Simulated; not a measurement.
Compare A (`C[SiH](O)O[SiH3]`) with its isomer B (`CO[SiH](O)[SiH3]`).

Program: an electronic-structure code. Geometries: PBE0-D4/def2-TZVP. ΔE: electronic, gas phase. CCSD(T)/CBS is the MP2 limit (def2-TZVPP, def2-QZVPP) plus CCSD(T) − MP2 in def2-TZVPP, frozen cores. Functionals use def2-TZVPP. B3LYP here is the variant with VWN-RPA as its local correlation; programs differ in this. One conformer a species, not always the lowest.

A:

Z-matrix (Å, degrees):
```
C
Si 1 1.849
H 1 1.093 2 110.7
H 1 1.092 2 110.6 3 -119.7
H 1 1.092 2 110.8 3 120.1
O 2 1.644 1 106.3 3 58.6
O 2 1.637 1 111.1 3 -62.4
H 2 1.485 1 113.0 3 179.6
H 6 0.958 2 117.9 1 172.0
Si 7 1.634 2 144.7 1 61.2
H 10 1.486 7 110.2 2 81.9
H 10 1.488 7 110.7 2 -38.6
H 10 1.484 7 108.4 2 -158.5
```

B:

Z-matrix (Å, degrees):
```
C
O 1 1.411
H 1 1.094 2 111.1
H 1 1.091 2 108.3 3 119.4
H 1 1.096 2 111.4 3 -121.2
Si 2 1.640 1 123.7 3 74.0
Si 6 2.343 2 104.5 1 172.0
O 6 1.649 2 113.1 1 -65.6
H 6 1.487 2 109.6 1 48.7
H 7 1.489 6 110.3 2 -174.4
H 7 1.490 6 109.8 2 66.7
H 7 1.487 6 111.2 2 -53.7
H 8 0.958 6 117.5 2 -68.9
```

Question: Which is lower in electronic energy at CCSD(T)/CBS, and by how much? (Best estimate.)

Answer: the program gave: A, by 53.0 kcal/mol.

Question: Give E(B) − E(A) in kcal/mol with HF/def2-TZVPP, MP2/def2-TZVPP, B2PLYP, ωB97M-V, B3LYP-D4, PBE0-D4, PBE-D4. (An estimate is asked.)

Answer: The calculation gave: HF/def2-TZVPP 55.8, MP2/def2-TZVPP 55.5, B2PLYP 52.5, ωB97M-V 53.1, B3LYP-D4 50.8, PBE0-D4 48.4, PBE-D4 45.4. None reverses the order clearly.

Largest T1 diagnostic: 0.012.

From PBE to PBE0 (25 % exact exchange), in def2-TZVPP and without D4, E(B) − E(A) moves by +3.0 kcal/mol.

Wall-clock times of runs on species here (13 atoms): PBE-D4/def2-TZVPP single point (2 runs), 1.9 to 3.6 s each on 2 to 4 threads, plus one NVIDIA H100 GPU for one of the runs; PBE0-D4/def2-TZVP vibrational analysis, 4.1 min on 4 threads. The processor was AMD EPYC 7R13 (where recorded). Some hosts and some GPUs were shared, so the times are rough. The program was a development build.
